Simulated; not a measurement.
The hafnium ion Hf4+, 68 electrons, occupied as [Xe] 4f13 6p1 (not the ground configuration). All-electron calculation, scalar-relativistic Kohn-Sham, LDA (Slater exchange, Perdew-Zunger correlation), spin-polarised, spherical densities, finite nucleus; open shells are filled with parallel spins first (spin-orbit coupling, left out, can overturn this in heavy ions); Fermi nuclear charge, rms radius 5.347 fm. Program: a radial shooting solver on a logarithmic mesh with Libxc functionals.

Normalised radial functions P(r) = r R(r), r in bohr:

r	5s up	5d up	6p up
0.001721	0.0908	0.0000	0.0018
0.002314	0.1110	0.0000	0.0029
0.003137	0.1339	0.0001	0.0048
0.004251	0.1571	0.0002	0.0079
0.005715	0.1763	0.0005	0.0128
0.007746	0.1865	0.0012	0.0206
0.01041	0.1785	0.0027	0.0320
0.01411	0.1407	0.0060	0.0487
0.01898	0.0653	0.0126	0.0699
0.02572	-0.0524	0.0261	0.0939
0.03485	-0.1885	0.0513	0.1123
0.04686	-0.2833	0.0926	0.1103
0.06351	-0.2573	0.1542	0.0694
0.08538	-0.0569	0.2219	-0.0151
0.1157	0.2564	0.2621	-0.1188
0.1568	0.4212	0.2109	-0.1616
0.2108	0.1840	0.0317	-0.0702
0.2858	-0.3574	-0.2319	0.1269
0.3842	-0.6135	-0.3932	0.2390
0.5207	-0.1593	-0.2807	0.1005
0.7057	0.6741	0.1076	-0.2122
0.9487	1.1254	0.5517	-0.3926
1.286	0.9392	0.8289	-0.2164
1.729	0.4725	0.8031	0.2384
2.343	0.1342	0.5415	0.6428
3.15	0.0205	0.2486	0.6630
4.269	0.0012	0.0648	0.3585
5.786	0.0000	0.0080	0.0935
7.779	0.0000	0.0004	0.0107

5s up: eigenvalue -117.99 eV, 4 radial nodes at r = 0.0227, 0.0905, 0.235, 0.553 bohr, <r> = 1.10 bohr, 90 % of the charge inside 1.58 bohr. 5d up (empty): eigenvalue -45.216 eV, 2 radial nodes at r = 0.219, 0.657 bohr, <r> = 1.71 bohr, 90 % of the charge inside 2.55 bohr. 6p up: eigenvalue -31.163 eV, 4 radial nodes at r = 0.0816, 0.237, 0.578, 1.50 bohr, <r> = 2.92 bohr, 90 % of the charge inside 4.10 bohr.

Cost: the calculation behind this took 0.44 s of wall time on one thread (processor not recorded).
